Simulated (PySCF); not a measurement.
Finite-field polarisability of Xe²⁺ (xenon, charge +2)

[Kr] 4d10 5s2 5p4, high-spin 3P determinant. Calculation: PySCF 2.14, in aug-cc-pwCVTZ-DK3 with one added diffuse shell each of s, p, d, f type (11s10p8d5f1g, 125 functions); the spin-free X2C one-electron Hamiltonian (Gaussian nucleus). Frozen: [Kr] 4d10. Energy changes in a uniform field (μhartree):

```tsv
axis	F (au)	HF	MP2	CCSD	CCSD(T)
x	0.0039	-97.554	-97.159	-96.926	-96.932
x	0.0078	-390.256	-388.677	-387.746	-387.770
y	0.004	-101.989	-102.191	-101.801	-101.908
y	0.008	-408.031	-408.845	-407.283	-407.711
```

By symmetry the remaining axis equals x.

(1) Derive α along x at CCSD(T) from the two fields.

(2) And the mean polarisability at each level?

## Answers

(1) With ΔE = −αF²/2 − γF⁴/24, α = −(16 ΔE(F) − ΔE(2F))/(6F²) = 12.75 bohr³.

(2) The components xx, yy, zz at CCSD(T) are 12.75, 12.74, 12.75, the third axis being equal by symmetry to one of the two computed. Means: HF 12.80, MP2 12.77, CCSD 12.74, CCSD(T) 12.74 bohr³.

Timing: the PySCF run behind this took 4.1 min of wall time on 2 threads of Arm Neoverse N1. The host was shared, so the time is rough. Work shared with other runs, such as the integrals, isn't counted.
